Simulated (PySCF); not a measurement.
Someone meant to run DF-M06/def2-SV(P) (PySCF) on Cl$_{6}$W, charge +1, doublet, at a GFN2-xTB geometry (such geometries of metal compounds can be far from the true shape) (the multiplicity is a formal guess) (core potentials on W).

The PySCF input:
```python
from pyscf import gto, scf, dft

mol = gto.M(
    atom='''
W    -0.095870   -0.052543    0.201437
Cl    1.910165    0.840705   -1.067075
Cl    0.869052    0.198377    2.145533
Cl   -0.295857    0.044036   -2.324800
Cl   -2.104466   -0.875460    0.450235
Cl   -0.801419    2.056836    0.102828
Cl    0.839843   -2.035778   -0.183563
''',
    basis='def2-sv(p)',
    ecp={'W': 'def2-sv(p)'},
    charge=1,
    spin=1,
    verbose=3,
)

mf = dft.UKS(mol)
mf.xc = 'm06'
mf.grids.level = 0
mf = mf.density_fit(auxbasis='def2-universal-jkfit')
mf.kernel()
```

It wrote (shortened):

```
converged SCF energy = -2827.32166267286  <S^2> = 0.76566897  2S+1 = 2.0156081
```

### Question
What went wrong, and how is it mended?

### Answer
grids.level = 0 is too coarse. The run ends without an error, but with the wrong result: -2827.32166 Eh against -2827.14163 Eh for the correct input (-113.0 kcal/mol). Signs: <S^2> 0.77 in place of 0.76; electrons on the grid 114.954 in place of 115.000. Mend: leave the default.
```diff
 mf.xc = 'm06'
-mf.grids.level = 0
 mf = mf.density_fit(auxbasis='def2-universal-jkfit')
```
